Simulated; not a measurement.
Isomers of C₄H₆Br₂N₂Pd (singlet), relaxed with B3LYP-D4/def2-SVP; total energies from the program at PBE0-D4/def2-TZVP.

| isomer | description | energy (Eh) |
| --- | --- | --- |
| A | cis-PdBr2(CNMe)2 (C₄H₆Br₂N₂Pd) | -5541.01269 |
| B | trans-PdBr2(CNMe)2 (C₄H₆Br₂N₂Pd) | -5541.02123 |

In the def2 sets Pd takes a core potential; there is no spin–orbit coupling.

Q: Work out the relative energies (1 Eh = 2625.5 kJ/mol) and the Boltzmann populations at 800 K from electronic energies alone (R = 8.314 J/mol/K).

A: ΔE: A 22.4, B 0.0 kJ/mol. RT = 6.65 kJ/mol. Factors exp(−ΔE/RT): A 0.0344, B 1; sum 1.034. Populations: A 3.3 %, B 96.7 %. Zero-point energy, vibrational entropy and symmetry numbers are left out and can shift these; an error of 4 kJ/mol changes a ratio by a factor of 1.8. Over the other density-functional and correlated levels in def2 sets, the gap between B and A ranges from 13 to 35 kJ/mol.

Run times: two timed runs behind this (PBE0-D4/def2-TZVP single point; inputs of 15 atoms) took 21 s of wall time each, on 4 threads of Arm Neoverse V1. The hosts were shared with other jobs. The program was a development build.
